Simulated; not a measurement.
Results of a calculation; reference values are marked as such.
Valence configurations of Np I (all share [Rn]). Level of theory: scalar-relativistic Kohn-Sham, PBE, spin-polarised, spherical densities, point nucleus; open shells are filled with parallel spins first (spin-orbit coupling, left out, can overturn this in heavy ions) (a radial shooting solver on a logarithmic mesh with Libxc functionals). Energies are relative to 5f4 6d1 7s2; eigenvalues in eV for spin up.

valence	E (eV)	moment (Bohr magnetons)	e(5f)	e(6d)	e(7p)	e(7s)
5f5 7s2	-1.476	5	-2.168	-	-	-3.974
5f4 6d1 7s2	0.000	5	-5.093	-2.648	-	-4.555
5f4 7s2 7p1	1.752	5	-7.576	-	-2.182	-5.838
5f4 6d0.5 7s1.5 7p1	2.098	6	-6.980	-4.072	-2.140	-5.756
5f4 6d1 7s1 7p1	2.289	7	-6.382	-3.844	-2.046	-5.644
5f3 6d2 7s2	3.581	5	-8.212	-3.575	-	-5.022
5f4 6d1 7p2	5.930	7	-7.684	-4.754	-2.637	-
5f3 6d1 7s1 7p2	8.982	7	-12.005	-6.390	-2.968	-7.293
5f2 6d2 7s2 7p1	12.962	5	-14.268	-6.387	-2.396	-6.804
5f2 6d1 7s2 7p2	17.395	5	-17.006	-8.107	-3.248	-8.041

NIST lists [Rn] 5f4 6d1 7s2 as the ground configuration; this level of theory puts 5f5 7s2 lower, by 1.476 eV. The energies are those of spherical high-spin densities, not of single terms.

Run times: 10 timed runs behind this took 0.47 to 0.52 s of wall time each (median 0.51 s), on one thread (processor not recorded).
